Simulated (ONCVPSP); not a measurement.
# Before and after: ONCV potential for curium

* Element: curium (Cm)
* Generator: ONCVPSP 4.0.1
* Type: optimised norm-conserving Vanderbilt (ONCV)
* Functional: Wu-Cohen
* Relativity: scalar-relativistic
* Frozen core: [Xe] 4f14 5d10
* Valence charge: 18
* Reference configuration: 5f7 6s2 6p6 6d1 7s2
* Partial waves: 6s+7s: rc 2.60 bohr, ncon 4, nbas 8, qcut 4.2 1/bohr, 2 projectors; 6p: rc 1.65 bohr, ncon 4, nbas 7, qcut 4.4 1/bohr, 2 projectors, debl 3.1 Ha; 6d: rc 2.85 bohr, ncon 5, nbas 8, qcut 2.8 1/bohr, 1 projector; 5f: rc 1.10 bohr, ncon 4, nbas 9, qcut 8.7 1/bohr, 2 projectors, debl 3.6 Ha
* Local potential: polynomial inside 1.05 bohr (lpopt 4, dvloc0 2 Ha)
* Core correction: Teter function, fcfact 2.5, rcfact 1.2

All-electron outer shells of the reference configuration (Wu-Cohen, scalar-relativistic, ld1.x):

| shell | level (eV) | outermost node (bohr) | outermost maximum (bohr) |
| --- | --- | --- | --- |
| 5d | -120.99 | 0.40 | 0.73 |
| 6s | -56.06 | 0.72 | 1.23 |
| 6p | -25.94 | 0.82 | 1.49 |
| 5f | -6.77 | 0.40 | 0.91 |
| 7s | -4.56 | 1.60 | 3.23 |
| 6d | -2.03 | 0.98 | 2.25 |

Change: f: rc 1.3.

Cutoffs: the cutoffs (Ha) at which the residual kinetic energy of the hardest occupied pseudo-wave falls to 1 and 0.1 mHa per electron; they do not see the model core or the augmentation charge, which bear on the density cutoff. Errors are all-electron minus pseudo energies relative to the spin-unpolarised reference configuration.

Problem. How do hardness, ghosts and transferability respond?

Solution. The potential gets softer (275 Ha and 318 Ha → 184 Ha and 214 Ha); both files keep a bound ghost (s); of the 3 tests that both files solve, the error grows in 0 and shrinks in 1 by more than 15 % and 0.3 meV (median size 31.8 → 23.8 meV). A larger radius leaves more room for a smooth pseudo-wave, so fewer plane waves are needed.

```csv
quantity,base,changed
"cutoff, loose",275 Ha,184 Ha
"cutoff, tight",318 Ha,214 Ha
loose cutoff by channel,"s 4.8 Ha, p 45 Ha, d 8.6 Ha, f 275 Ha","s 4.8 Ha, p 45 Ha, d 8.6 Ha, f 184 Ha"
bound ghosts,s,s
GHOST(+) flags under 300 eV,p at 109.8 eV,p at 109.8 eV
tests with a reliable result,3 of 4,3 of 4
"error for 5f7 6s2 6p6 6d1 7s1, meV [ΔE 7.18 eV]",-21,-24
"error for 5f7 6s2 6p6 6d1 7s0, meV [ΔE 19.93 eV]",-55,-60
"error for 5f6 6s2 6p6 6d1 7s2, meV [ΔE 12.55 eV]",-32,-6.2
s: phases at 2.64 bohr within 0.05 rad from the reference energy up to (Ha; the scan ends near 5),3.0,3.0
p: phases at 1.68 bohr within 0.05 rad from the reference energy up to (Ha; the scan ends near 5),3.9,3.9
d: phases at 2.89 bohr within 0.05 rad from the reference energy up to (Ha; the scan ends near 5),0.8,0.8
"rms error of d²Exc/dni dnj with the model core, mHa",2.89,2.85
```

 A true bound ghost makes a file unfit for plane-wave use even where its test errors are small: the radial tests pick states by their node count and pass the ghost by.

Of two timed runs behind this, the shorter took 5.3 s of wall time and the longer 5.7 s, on one thread (processor not recorded).
